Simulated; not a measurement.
## C3H6ClFSi: where a starting geometry ends

The starting geometry of this gas-phase singlet was optimised with GFN2-xTB; its bonds are those of `F[Si]1(Cl)CCC1`.

```xyz
12

C    -0.0262   -1.9551    1.4634
C     0.9592   -1.2115    0.5275
C    -0.0276   -0.3418   -0.2909
Cl   -3.0057   -2.0372   -0.2244
F    -2.2275    0.0100    1.6493
Si   -1.5054   -1.0595    0.6694
H     0.1430   -1.7357    2.5154
H     0.0150   -3.0359    1.3506
H     1.6703   -0.6060    1.0842
H     1.5154   -1.8990   -0.1055
H     0.0133   -0.5444   -1.3583
H     0.1409    0.7245   -0.1603
```

Q: Predict what it relaxes into with PBE-D3(BJ)/def2-SVP.

A: It keeps its bonds, and is `F[Si]1(Cl)CCC1`.

The energy falls by 0.21 eV over 7 steps:

```tsv
step	E − E(last) (eV)
1	0.209
2	0.021
3	0.005
4	0.001
5	0.000
6	0.000
7	0.000
```

Final geometry (Å):

```xyz
12

C    -0.0322   -1.9803    1.5034
C     0.9344   -1.2112    0.5279
C    -0.0338   -0.3047   -0.3198
Cl   -2.9128   -2.0972   -0.2832
F    -2.2121    0.0449    1.6850
Si   -1.4376   -1.0188    0.7067
H     0.1424   -1.7750    2.5780
H    -0.0494   -3.0778    1.3582
H     1.6728   -0.6030    1.0862
H     1.5048   -1.9102   -0.1150
H    -0.0518   -0.5418   -1.4011
H     0.1400    0.7835   -0.2058
```

The end wasn't checked by frequencies. Run with an electronic-structure code, 21 s on 2 threads of Intel(R) Xeon(R) Processor @ 2.70GHz, on a shared host.
